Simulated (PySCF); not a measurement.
C$_{6}$H$_{16}$NSi, charge +1, singlet, geometry from GFN2-xTB (a state made from the parent by changing its charge); PySCF with DF-HF/pcseg-1.

The PySCF input:
```python
from pyscf import gto, scf

mol = gto.M(
    atom='''
C     1.85016036    0.15275445   -1.53830907
C     1.18570532   -0.66137426   -0.43372708
C     2.17912250   -1.01257269    0.66435086
N     0.00239877    0.07577336    0.07168549
Si    0.07996878    1.20466011    1.30283793
C    -1.25109522   -0.29151950   -0.62876994
C    -1.90047098   -1.46938359    0.08974404
C    -2.22240120    0.87240290   -0.75807994
H     1.14475133    0.39315141   -2.32937202
H     2.66688671   -0.41529485   -1.97393857
H     2.25047107    1.08112412   -1.13669582
H     0.80402941   -1.59490161   -0.85620360
H     1.67101491   -1.43339755    1.52932948
H     2.87244641   -1.76064114    0.28815019
H     2.76665916   -0.14945785    0.96814951
H    -1.10762842    1.94874958    1.66226122
H     1.33828527    1.41594549    1.98548576
H    -0.95651973   -0.60103741   -1.63566481
H    -1.21569363   -2.30920528    0.17205928
H    -2.21202995   -1.17696478    1.09009438
H    -2.77587919   -1.79950592   -0.46169301
H    -2.72451172    1.08418402    0.18309408
H    -2.98948585    0.61312260   -1.48352182
H    -1.71527500    1.76663014   -1.11431718
''',
    basis='pcseg-1',
    charge=1,
    verbose=4,
)

mf = scf.RHF(mol)
mf = mf.density_fit(auxbasis='def2-universal-jkfit')
mf.kernel()
mf.analyze()
```

Problem. Write the output that PySCF gives for this input, abridged.

Solution. 
```
PySCF version 2.14.0

[INPUT] verbose = 4
[INPUT] num. atoms = 24
[INPUT] num. electrons = 72
[INPUT] charge = 1
[INPUT] spin (= nelec alpha-beta = 2S) = 0
[INPUT] symmetry False subgroup None
[INPUT] Mole.unit = angstrom
[INPUT] Symbol           X                Y                Z      unit          X                Y                Z       unit  Magmom
[INPUT]  1 C      1.850160360000   0.152754450000  -1.538309070000 AA    3.496296366927   0.288664074809  -2.906982837234 Bohr   0.0
[INPUT]  2 C      1.185705320000  -0.661374260000  -0.433727080000 AA    2.240658319240  -1.249816217237  -0.819625394007 Bohr   0.0
[INPUT]  3 C      2.179122500000  -1.012572690000   0.664350860000 AA    4.117944716878  -1.913485065314   1.255441176019 Bohr   0.0
[INPUT]  4 N      0.002398770000   0.075773360000   0.071685490000 AA    0.004533018336   0.143190897938   0.135465943205 Bohr   0.0
[INPUT]  5 Si     0.079968780000   1.204660110000   1.302837930000 AA    0.151119092716   2.276477681088   2.462006872395 Bohr   0.0
[INPUT]  6 C     -1.251095220000  -0.291519500000  -0.628769940000 AA   -2.364227321552  -0.550892014970  -1.188202981959 Bohr   0.0
[INPUT]  7 C     -1.900470980000  -1.469383590000   0.089744040000 AA   -3.591369659884  -2.776732557030   0.169591656912 Bohr   0.0
[INPUT]  8 C     -2.222401200000   0.872402900000  -0.758079940000 AA   -4.199729606905   1.648602551276  -1.432563467127 Bohr   0.0
[INPUT]  9 H      1.144751330000   0.393151410000  -2.329372020000 AA    2.163266494432   0.742948490387  -4.401875160025 Bohr   0.0
[INPUT] 10 H      2.666886710000  -0.415294850000  -1.973938570000 AA    5.039685487142  -0.784793527442  -3.730203284016 Bohr   0.0
[INPUT] 11 H      2.250471070000   1.081124120000  -1.136695820000 AA    4.252773973557   2.043028493461  -2.148043786738 Bohr   0.0
[INPUT] 12 H      0.804029410000  -1.594901610000  -0.856203600000 AA    1.519395380996  -3.013927238528  -1.617990310867 Bohr   0.0
[INPUT] 13 H      1.671014910000  -1.433397550000   1.529329480000 AA    3.157760529965  -2.708728797123   2.890013871424 Bohr   0.0
[INPUT] 14 H      2.872446410000  -1.760641140000   0.288150190000 AA    5.428137022390  -3.327129558242   0.544524941841 Bohr   0.0
[INPUT] 15 H      2.766659160000  -0.149457850000   0.968149510000 AA    5.228228092419  -0.282434403666   1.829537421532 Bohr   0.0
[INPUT] 16 H     -1.107628420000   1.948749580000   1.662261220000 AA   -2.093114361585   3.682602991561   3.141218453285 Bohr   0.0
[INPUT] 17 H      1.338285270000   1.415945490000   1.985485760000 AA    2.528992636840   2.675749183413   3.752024310624 Bohr   0.0
[INPUT] 18 H     -0.956519730000  -0.601037410000  -1.635664810000 AA   -1.807560322443  -1.135796095518  -3.090958522489 Bohr   0.0
[INPUT] 19 H     -1.215693630000  -2.309205280000   0.172059280000 AA   -2.297328012078  -4.363765544600   0.325144916390 Bohr   0.0
[INPUT] 20 H     -2.212029950000  -1.176964780000   1.090094380000 AA   -4.180130784835  -2.224141092459   2.059979828128 Bohr   0.0
[INPUT] 21 H     -2.775879190000  -1.799505920000  -0.461693010000 AA   -5.245651423980  -3.400573348333  -0.872473342526 Bohr   0.0
[INPUT] 22 H     -2.724511720000   1.084184020000   0.183094080000 AA   -5.148580973968   2.048810866430   0.345997666229 Bohr   0.0
[INPUT] 23 H     -2.989485850000   0.613122600000  -1.483521820000 AA   -5.649309509763   1.158633794781  -2.803449939616 Bohr   0.0
[INPUT] 24 H     -1.715275000000   1.766630140000  -1.114317180000 AA   -3.241399978313   3.338447128002  -2.105754286098 Bohr   0.0

nuclear repulsion = 493.775538920993
number of shells = 56
number of NR pGTOs = 331
number of NR cGTOs = 196
basis = pcseg-1
ecp = {}

******** <class 'pyscf.df.df_jk.DFRHF'> ********
method = DFRHF
initial guess = minao
damping factor = 0
level_shift factor = 0
DIIS = <class 'pyscf.scf.diis.CDIIS'>
diis_start_cycle = 1
diis_space = 8
diis_damp = 0
SCF conv_tol = 1e-09
SCF conv_tol_grad = None
SCF max_cycles = 50
direct_scf = False
Set gradient conv threshold to 3.16228e-05
Initial guess from minao.
******** <class 'pyscf.df.df.DF'> ********
auxbasis = def2-universal-jkfit
init E= -581.14851943012
  HOMO = -0.250574773395273  LUMO = -0.0276265570845591  gap/eV = 6.06673
cycle= 1 E= -579.429301612841  delta_E= 1.72  |g|= 0.58  |ddm|= 4.38
  HOMO = -0.623666541777729  LUMO = -0.208702725791371  gap/eV = 11.29174
cycle= 2 E= -579.547247316852  delta_E= -0.118  |g|= 0.23  |ddm|= 1.05
  HOMO = -0.540101865892414  LUMO = -0.146928584173637  gap/eV = 10.69879
cycle= 3 E= -579.559851446876  delta_E= -0.0126  |g|= 0.0995  |ddm|= 0.298
  HOMO = -0.558994462980609  LUMO = -0.143254849234304  gap/eV = 11.31285
cycle= 4 E= -579.562640321213  delta_E= -0.00279  |g|= 0.0269  |ddm|= 0.144
  HOMO = -0.558682416732551  LUMO = -0.14541363712451  gap/eV = 11.24562
cycle= 5 E= -579.562816491993  delta_E= -0.000176  |g|= 0.00458  |ddm|= 0.0292
  HOMO = -0.559218953667713  LUMO = -0.146272099743621  gap/eV = 11.23686
cycle= 6 E= -579.562824427613  delta_E= -7.94e-06  |g|= 0.00125  |ddm|= 0.00886
  HOMO = -0.559099513139246  LUMO = -0.145985755179419  gap/eV = 11.24140
cycle= 7 E= -579.562825199012  delta_E= -7.71e-07  |g|= 0.000384  |ddm|= 0.00269
  HOMO = -0.55909187982634  LUMO = -0.145955007384143  gap/eV = 11.24203
cycle= 8 E= -579.56282529084  delta_E= -9.18e-08  |g|= 0.000122  |ddm|= 0.000988
  HOMO = -0.559084040749656  LUMO = -0.145938387755277  gap/eV = 11.24227
cycle= 9 E= -579.562825301498  delta_E= -1.07e-08  |g|= 4.16e-05  |ddm|= 0.000328
  HOMO = -0.559081129383985  LUMO = -0.145935364396065  gap/eV = 11.24227
cycle= 10 E= -579.562825302864  delta_E= -1.37e-09  |g|= 1.67e-05  |ddm|= 0.000106
  HOMO = -0.559079513635239  LUMO = -0.145933987879825  gap/eV = 11.24226
cycle= 11 E= -579.562825303146  delta_E= -2.82e-10  |g|= 6.01e-06  |ddm|= 5.2e-05
  HOMO = -0.559079925716041  LUMO = -0.145934055914982  gap/eV = 11.24227
Extra cycle  E= -579.562825303175  delta_E= -2.93e-11  |g|= 2.96e-06  |ddm|= 1.21e-05
converged SCF energy = -579.562825303175
**** SCF Summaries ****
Total Energy =                        -579.562825303175259
Nuclear Repulsion Energy =             493.775538920993029
One-electron Energy =                -1760.918746589697093
Two-electron Energy =                  687.580382365528635
Two-electron Coulomb Energy =          751.227943559238042
DFT Exchange-Correlation Energy =      -63.647561193709407
HOMO-LUMO gap [eV] =                    11.242271745725272
**** MO energy ****
MO #1   energy= -69.0096941657297  occ= 2
MO #2   energy= -15.7559116156149  occ= 2
MO #3   energy= -11.4179200316199  occ= 2
MO #4   energy= -11.4177556603673  occ= 2
MO #5   energy= -11.3574690608543  occ= 2
MO #6   energy= -11.3569525652712  occ= 2
MO #7   energy= -11.350715406221   occ= 2
MO #8   energy= -11.3502853248342  occ= 2
MO #9   energy= -6.37785344228448  occ= 2
MO #10  energy= -4.49354324781733  occ= 2
MO #11  energy= -4.49154493491441  occ= 2
MO #12  energy= -4.49109539403692  occ= 2
MO #13  energy= -1.41257228589109  occ= 2
MO #14  energy= -1.23295293596859  occ= 2
MO #15  energy= -1.16451419900663  occ= 2
MO #16  energy= -1.09135658299042  occ= 2
MO #17  energy= -1.08928922157904  occ= 2
MO #18  energy= -0.996396604885539 occ= 2
MO #19  energy= -0.966421755063511 occ= 2
MO #20  energy= -0.869479311449879 occ= 2
MO #21  energy= -0.83906148273986  occ= 2
MO #22  energy= -0.793250360044171 occ= 2
MO #23  energy= -0.772177567364217 occ= 2
MO #24  energy= -0.763496095796746 occ= 2
MO #25  energy= -0.738427900353775 occ= 2
MO #26  energy= -0.721875542902878 occ= 2
MO #27  energy= -0.717994259395594 occ= 2
MO #28  energy= -0.689748164626645 occ= 2
MO #29  energy= -0.685963290719109 occ= 2
MO #30  energy= -0.684347682927747 occ= 2
MO #31  energy= -0.660978080355463 occ= 2
MO #32  energy= -0.655587422625926 occ= 2
MO #33  energy= -0.640762744522897 occ= 2
MO #34  energy= -0.63316894092306  occ= 2
MO #35  energy= -0.629354382978109 occ= 2
MO #36  energy= -0.559079925716041 occ= 2
MO #37  energy= -0.145934055914982 occ= 0
MO #38  energy= -0.0348320971643177 occ= 0
MO #39  energy= -0.0208815678214558 occ= 0
MO #40  energy= 0.0156267115222515 occ= 0
MO #41  energy= 0.0337142249397875 occ= 0
MO #42  energy= 0.0488754770754873 occ= 0
MO #43  energy= 0.0538902495756628 occ= 0
MO #44  energy= 0.0687980404837765 occ= 0
 ** Mulliken pop on meta-lowdin orthogonal AOs  **
 ** Mulliken pop  **
 ** Mulliken atomic charges  **
charge of    0C =     -0.23999
charge of    1C =      0.10007
charge of    2C =     -0.25282
charge of    3N =     -0.43693
charge of    4Si =      0.99733
charge of    5C =      0.10065
charge of    6C =     -0.24026
charge of    7C =     -0.25292
charge of    8H =      0.09221
charge of    9H =      0.10549
charge of   10H =      0.07855
charge of   11H =      0.09332
charge of   12H =      0.08663
charge of   13H =      0.11437
charge of   14H =      0.08194
charge of   15H =     -0.03971
charge of   16H =     -0.04038
charge of   17H =      0.09280
charge of   18H =      0.09195
charge of   19H =      0.07949
charge of   20H =      0.10532
charge of   21H =      0.08202
charge of   22H =      0.11489
charge of   23H =      0.08599

WARN: System has nonzero charge 1; the dipole moment is origin-dependent.
Location of origin: [0. 0. 0.]

Dipole moment(X, Y, Z, Debye):  0.15534,  2.52554,  2.71389
```
